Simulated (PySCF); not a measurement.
**`O1C[C@@H]2OC[C@H]([SiH2]1)O2`, C₄H₈O₃Si**

Geometry:
```tsv
atom	x (Å)	y (Å)	z (Å)
C1	-1.479	1.002	-0.023
O2	-0.301	1.736	0.136
Si3	1.170	1.243	-0.334
C4	1.005	-0.656	-0.468
C5	0.683	-1.331	0.861
O6	-0.678	-0.993	1.072
C7	-1.195	-0.506	-0.148
O8	-0.264	-0.773	-1.144
H9	-2.107	1.171	0.855
H10	-2.001	1.340	-0.925
H11	2.042	1.671	0.748
H12	1.460	1.713	-1.687
H13	1.734	-1.200	-1.062
H14	0.779	-2.423	0.802
H15	1.277	-0.954	1.696
H16	-2.131	-1.031	-0.392
```

Theory: TDDFT CAM-B3LYP/def2-SVPD circular dichroism and optical rotation, one conformer, gas phase in PySCF. Geometry: GFN2-xTB.

(1) Draw the ECD and absorption spectra from the lowest 12 states, each a Gaussian of half-width 0.25 eV at 1/e height.

Answers

(1) 
```tsv
E (eV)	λ (nm)	Δε (L mol⁻¹ cm⁻¹)	ε (L mol⁻¹ cm⁻¹)
5.93	209	+0.14	11.9
6.03	205	+0.60	50.3
6.13	202	+1.83	154
6.23	199	+4.08	343
6.33	196	+6.62	556
6.43	193	+7.87	655
6.53	190	+7.16	574
6.63	187	+5.88	404
6.73	184	+6.05	298
6.83	181	+7.82	304
6.93	179	+9.15	370
7.03	176	+7.76	464
7.13	174	+2.50	651
7.23	171	-6.68	1030
7.33	169	-18.53	1700
7.43	167	-30.21	2770
7.53	165	-37.93	4150
7.63	162	-38.43	5440
7.73	160	-32.15	6200
7.83	158	-24.62	6520
7.93	156	-20.48	6610
8.03	154	-17.60	6320
8.13	152	-11.21	5370
```
Δε uses R in velocity form, ε uses f in length form. Only the states computed contribute, so the short-wavelength end is incomplete.

Cost: the PySCF run behind this (16 atoms in its input) needed 2.1 min of wall time on one thread of Arm Neoverse V1, with a peak memory of 1 GiB. The host was shared, so the time is rough.
